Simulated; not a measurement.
Reactions of AlH$_{4}$N, SMILES `[NH2][AlH2]`.

Calculated with an electronic-structure code (gas phase, PBE0-D4/def2-TZVP geometries, no zero-point term in ΔE). CCSD(T)/CBS adds triple-zeta CCSD(T) − MP2 to the extrapolated MP2 energy (def2 sets, frozen cores). This one scheme is used for every species. DFT in def2-TZVPP. Elements past krypton have def2 core potentials. For Ga, Ge, Te outer-core shells are correlated without core-valence functions, which leaves a few kJ/mol of doubt a bond. Scalar relativity is left out up to krypton. One conformer a species, not always the lowest.

```tsv
reaction	PBE-D4 (kcal/mol)	CCSD/CBS(def2) (kcal/mol)	r2SCAN-D4 (kcal/mol)	CCSD(T)/CBS(def2) (kcal/mol)
`[NH2][AlH2]` + `O[Si](O)(O)O` → `O[Si](O)(O)[O][AlH2]` + NH₃	-13.3	-15.6	-14.5	-15.3
`[NH2][AlH2]` + `CNBN` → `[NH2][AlH][NH2]` + `BNC`	0.6	-1.7	-0.6	-1.8
`[NH2][AlH2]` + `N=COBN` → `N=[CH][AlH][NH2]` + `NBO`	1.0	-2.2	1.3	-1.9
`[NH2][AlH2]` + `CB[TeH]` → `CB[Te][AlH2]` + NH₃	-3.1	-2.4	-1.7	-2.7
`[NH2][AlH2]` + `BN([SiH3])[SiH3]` → `[NH2][AlH][N]([SiH3])[SiH3]` + BH₃	9.4	6.0	6.9	6.2
`[NH2][AlH2]` + `[CH3][GaH][B]1CC1` → `[AlH2][B]1CC1` + `[CH3][GaH][NH2]`	13.4	13.5	14.2	13.5
`[NH2][AlH2]` + `NBN` → `N[B](N)[AlH2]` + NH₃	28.9	32.9	32.6	32.3
`[NH2][AlH2]` + `F[BH][GeH2][SH]` → `[NH2][AlH][BH]F` + `[SH][GeH3]`	6.6	6.5	7.4	6.7
```

Largest T1 diagnostic: 0.014, for `N=COBN`.

Wall-clock times of runs on species here (4 to 14 atoms): PBE-D4/def2-TZVPP single point (23 runs), 0.65 to 4.8 s each; PBE0-D4/def2-TZVP vibrational analysis (22 runs), 3.5 s to 6 min each. They ran on 2 to 4 threads of various AMD EPYC, Arm Neoverse and Intel Xeon processors (where recorded). Some hosts were shared, and the program was a development build.
